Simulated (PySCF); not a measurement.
# Relativistic effects on the NMR shieldings of `[CH3][Zr]([F])([F])[F]`, CH$_{3}$F$_{3}$Zr

Bonds: Zr1-C2 2.196 Å, Zr1-F6 1.901 Å, Zr1-F7 1.900 Å, Zr1-F8 1.900 Å. C2 carries H3, H4, H5.

Method: GIAO shieldings at PBE0/pcJ-1 (dyall-v2z on Zr), no solvent, finite nuclei, PBE0-D3(BJ)/def2-SVP geometry; PySCF 2.14 with density-fitted X2C routines.

Equivalent atoms are averaged.

Isotropic shieldings, non-relativistic:
```tsv
atoms	σ (ppm)
Zr1	1080
F6/F7/F8	-24.5
C2	141.0
H3/H4/H5	30.10
```

(1) How do these values change with scalar relativity and with spin–orbit coupling?

(2) How much does spin–orbit coupling lower the total energy, and what happens to the HOMO–LUMO gap?

Answers

(1) 
```json
{"atoms": "Zr1", "place against the nearest atom past Zn": "itself", "scalar change": "+150", "spin change": "+378", "σ, full (ppm)": "1608"}
{"atoms": "F6/F7/F8", "place against the nearest atom past Zn": "bonded", "scalar change": "+20.8", "spin change": "+2.5", "σ, full (ppm)": "-1.2"}
{"atoms": "C2", "place against the nearest atom past Zn": "bonded", "scalar change": "+6.0", "spin change": "-5.6", "σ, full (ppm)": "141.5"}
{"atoms": "H3/H4/H5", "place against the nearest atom past Zn": "2 bonds away", "scalar change": "+0.13", "spin change": "-0.01", "σ, full (ppm)": "30.22"}
```

Scalar change: spin-free X2C less non-relativistic. Spin change: spin–orbit X2C less spin-free X2C; at a heavy nucleus it also holds the spin-dependent field terms, which shield all compounds of the element alike (a few ppm at F already). Among H and C the largest spin change is at C2 (bonded): deshielded by 5.6 ppm, so its chemical shift rises against a spin-free estimate.

(2) With screened-nuclear spin–orbit coupling the energy falls by 5.2 eV, nearly all of it in the cores of the heavy atoms; the gap goes from 7.11 to 7.09 eV.

Cost: 3 timed runs behind this (PBE0/pcJ-1 Zr:dyall-v2z NMR shielding; inputs of 8 atoms) needed 46 s to 2.7 min of wall time each, on one thread of Arm Neoverse V2. The hosts were shared, so the times are rough.
